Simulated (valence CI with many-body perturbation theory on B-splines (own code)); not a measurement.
## Forbidden lines of Fl XXXIV

Computed by relativistic CI+MBPT: three valence electrons over a frozen Dirac-Fock core [Xe] 4f14 5d10, a basis of 7 s, 7 p, 7 d, 7 f, 4 g, 2 h functions for each j, with the one-electron correlation potential Σ1 (screened to all orders), the two-electron term Σ2, the three-electron term Σ3, Breit, model QED; selected single and double excitations, second order for the rest, scaled by the run's own slope (own B-spline code, finite nucleus).

The last digits are not significant, and no measured levels were compared; by estimate large intervals hold to a few tenths of a per cent, small ones and those within an open d or f shell to about a per cent. Excitations out of the core, of the other parity, are not computed and may begin above about 169 eV (a cautious bound); beyond it only levels of the ground parity were kept, without lifetimes. The start configuration was taken from a lighter ion of the sequence.

Lines 1 to 50 of 120 in falling wavelength, among levels below 1362100 cm⁻¹, chosen from the decays that carry over 1 % of a level's rate. Wavelengths and rates use the calculated energies. Electric multipoles are in the length gauge, E1 and E2 with the static RPA response of the core. S is in atomic units (e²a₀⁴ for E2 and M2, e²a₀⁶ for E3), for M1 in squared Bohr magnetons. Weak lines are less certain than strong ones. Lines between different terms over intervals too small for the method are left out, as are lines whose strength nearly cancels. Where a level lies close to another of its J and parity, the split of strength between their lines is uncertain.

Levels are named by their leading jj configuration (3d3/2^4 stands for four electrons in 3d with j = 3/2), which in mixed levels can hold well under half, so a name can repeat and another be missing. Letters in brackets count levels of one name in rising energy.

| λ vac (Å) | Upper | Lower | Type | A (s⁻¹) | S (a.u.) |
| --- | --- | --- | --- | --- | --- |
| 10310 | (5f5/2^2 5f7/2) J=9/2 [b] | (5f5/2^2 5f7/2) J=11/2 [b] | M1 | 6.21e+00 | 2.53e+00 |
| 8161 | (5f5/2^2 5f7/2) J=7/2 [a] | (5f5/2^2 5f7/2) J=9/2 [a] | M1 | 2.61e+01 | 4.21e+00 |
| 7001 | (5f5/2^2 5f7/2) J=15/2 | (5f5/2^2 5f7/2) J=13/2 | M1 | 2.43e+01 | 4.95e+00 |
| 5338 | (5f5/2^3) J=5/2 | (5f5/2^3) J=3/2 | M1 | 4.25e+00 | 1.44e-01 |
| 4782 | (5f5/2^2 5f7/2) J=9/2 [b] | (5f5/2^2 5f7/2) J=7/2 [b] | M1 | 1.19e+02 | 4.82e+00 |
| 4421 | (5f5/2^2 5f7/2) J=1/2 | (5f5/2^2 5f7/2) J=3/2 [a] | M1 | 7.94e+01 | 5.09e-01 |
| 4386 | (5f5/2^2 5f7/2) J=3/2 [b] | (5f5/2^2 5f7/2) J=3/2 [a] | M1 | 9.72e+01 | 1.22e+00 |
| 4265 | (5f5/2^2 5f7/2) J=3/2 [b] | (5f5/2^2 5f7/2) J=5/2 [a] | M1 | 3.45e+01 | 3.97e-01 |
| 4049 | (5f5/2^2 5f7/2) J=11/2 [b] | (5f5/2^2 5f7/2) J=13/2 | M1 | 2.31e+01 | 6.83e-01 |
| 3851 | (5f5/2 5f7/2^2) J=11/2 [b] | (5f5/2 5f7/2^2) J=9/2 [a] | M1 | 8.79e+01 | 2.23e+00 |
| 3824 | (5f5/2^2 5f7/2) J=13/2 | (5f5/2^2 5f7/2) J=11/2 [a] | M1 | 2.73e+02 | 7.93e+00 |
| 3454 | (5f5/2 5f7/2^2) J=17/2 | (5f5/2 5f7/2^2) J=15/2 | M1 | 1.29e+02 | 3.54e+00 |
| 2828 | (5f5/2^2 5f7/2) J=11/2 [b] | (5f5/2^2 5f7/2) J=9/2 [a] | M1 | 7.51e+01 | 7.56e-01 |
| 2388 | (5f5/2 5f7/2^2) J=7/2 [b] | (5f5/2 5f7/2^2) J=7/2 [a] | M1 | 1.23e+02 | 4.96e-01 |
| 2282 | (5f5/2 5f7/2^2) J=13/2 [b] | (5f5/2 5f7/2^2) J=13/2 [a] | M1 | 1.12e+02 | 6.91e-01 |
| 2219 | (5f5/2^2 5f7/2) J=9/2 [b] | (5f5/2^2 5f7/2) J=9/2 [a] | M1 | 1.30e+02 | 5.28e-01 |
| 2142 | (5f5/2^3) J=5/2 | (5f5/2^3) J=9/2 | E2 | 6.61e-01 | 1.60e-01 |
| 2068 | (5f5/2 5f7/2^2) J=7/2 [b] | (5f5/2^2 5f7/2) J=7/2 [c] | M1 | 1.12e+03 | 2.95e+00 |
| 1981 | (5f5/2 5f7/2^2) J=9/2 [c] | (5f5/2 5f7/2^2) J=7/2 [a] | M1 | 8.71e+01 | 2.51e-01 |
| 1967 | (5f5/2^2 5f7/2) J=11/2 [b] | (5f5/2^2 5f7/2) J=11/2 [a] | M1 | 6.69e+01 | 2.27e-01 |
| 1948 | (5f5/2^2 5f7/2) J=5/2 [a] | (5f5/2^3) J=5/2 | M1 | 4.88e+02 | 8.03e-01 |
| 1924 | (5f5/2^2 5f7/2) J=3/2 [a] | (5f5/2^3) J=5/2 | M1 | 2.86e+02 | 3.02e-01 |
| 1920 | (5f5/2^2 5f7/2) J=7/2 [c] | (5f5/2^2 5f7/2) J=5/2 [b] | M1 | 6.54e+02 | 1.37e+00 |
| 1855 | (5f5/2^2 5f7/2) J=7/2 [a] | (5f5/2^3) J=5/2 | M1 | 1.92e+02 | 3.64e-01 |
| 1823 | (5f5/2 5f7/2^2) J=11/2 [a] | (5f5/2^2 5f7/2) J=11/2 [b] | M1 | 4.43e+02 | 1.19e+00 |
| 1763 | (5f5/2 5f7/2^2) J=9/2 [c] | (5f5/2 5f7/2^2) J=9/2 [a] | M1 | 1.88e+02 | 3.82e-01 |
| 1756 | (5f5/2 5f7/2^2) J=9/2 [c] | (5f5/2^2 5f7/2) J=7/2 [c] | M1 | 5.84e+02 | 1.17e+00 |
| 1717 | (5f5/2 5f7/2^2) J=9/2 [b] | (5f5/2^2 5f7/2) J=9/2 [b] | M1 | 2.11e+03 | 3.95e+00 |
| 1708 | (5f5/2 5f7/2^2) J=7/2 [a] | (5f5/2^2 5f7/2) J=5/2 [b] | M1 | 5.19e+02 | 7.67e-01 |
| 1678 | (5f5/2 5f7/2^2) J=13/2 [a] | (5f5/2^2 5f7/2) J=13/2 | M1 | 1.53e+03 | 3.75e+00 |
| 1678 | (5f5/2 5f7/2^2) J=7/2 [c] | (5f5/2 5f7/2^2) J=7/2 [a] | M1 | 8.74e+02 | 1.22e+00 |
| 1669 | (5f5/2 5f7/2^2) J=3/2 [a] | (5f5/2^2 5f7/2) J=3/2 [b] | M1 | 2.26e+02 | 1.56e-01 |
| 1652 | (5f5/2^2 5f7/2) J=9/2 [b] | (5f5/2^2 5f7/2) J=11/2 [a] | M1 | 1.92e+01 | 3.21e-02 |
| 1650 | (5f5/2 5f7/2^2) J=3/2 [a] | (5f5/2^2 5f7/2) J=5/2 [b] | M1 | 8.29e+02 | 5.52e-01 |
| 1635 | (5f5/2 5f7/2^2) J=5/2 [c] | (5f5/2 5f7/2^2) J=3/2 [b] | M1 | 1.74e+03 | 1.69e+00 |
| 1554 | (5f5/2 5f7/2^2) J=15/2 | (5f5/2^2 5f7/2) J=15/2 | M1 | 3.64e+03 | 8.09e+00 |
| 1522 | (5f5/2 5f7/2^2) J=11/2 [b] | (5f5/2^2 5f7/2) J=9/2 [b] | M1 | 1.55e+03 | 2.44e+00 |
| 1520 | (5f5/2^2 5f7/2) J=7/2 [b] | (5f5/2^3) J=5/2 | M1 | 7.10e+03 | 7.40e+00 |
| 1513 | (5f5/2 5f7/2^2) J=7/2 [c] | (5f5/2^2 5f7/2) J=7/2 [c] | M1 | 6.22e+02 | 6.39e-01 |
| 1496 | (5f5/2 5f7/2^2) J=7/2 [a] | (5f5/2^2 5f7/2) J=7/2 [b] | M1 | 1.24e+03 | 1.23e+00 |
| 1441 | (5f5/2 5f7/2^2) J=5/2 [a] | (5f5/2^2 5f7/2) J=3/2 [b] | M1 | 9.89e+02 | 6.57e-01 |
| 1427 | (5f5/2^2 5f7/2) J=5/2 [a] | (5f5/2^3) J=3/2 | M1 | 5.69e+03 | 3.68e+00 |
| 1414 | (5f5/2^2 5f7/2) J=3/2 [a] | (5f5/2^3) J=3/2 | M1 | 5.41e+03 | 2.27e+00 |
| 1388 | (5f7/2^3) J=9/2 | (5f5/2 5f7/2^2) J=9/2 [b] | M1 | 1.27e+03 | 1.26e+00 |
| 1383 | (5f5/2^2 5f7/2) J=7/2 [c] | (5f5/2^2 5f7/2) J=7/2 [a] | M1 | 8.55e+02 | 6.71e-01 |
| 1382 | (5f5/2 5f7/2 6s) J=11/2 [a] | (5f5/2^2 6s) J=9/2 | M1 | 9.43e+03 | 1.11e+01 |
| 1379 | (5f5/2 5f7/2^2) J=9/2 [a] | (5f5/2^2 5f7/2) J=7/2 [a] | M1 | 3.57e+03 | 3.47e+00 |
| 1372 | (5f5/2^2 5f7/2) J=11/2 [a] | (5f5/2^3) J=9/2 | M1 | 1.16e+04 | 1.33e+01 |
| 1359 | (5f7/2^3) J=15/2 | (5f5/2 5f7/2^2) J=15/2 | M1 | 5.06e+03 | 7.53e+00 |
| 1349 | (5f5/2^2 5f7/2) J=5/2 [b] | (5f5/2^3) J=5/2 | M1 | 4.07e+03 | 2.22e+00 |

The run behind this took 83 s (wall time) on one thread of Intel Xeon at 2.3 GHz. The host was shared with other jobs, which can slow a run.
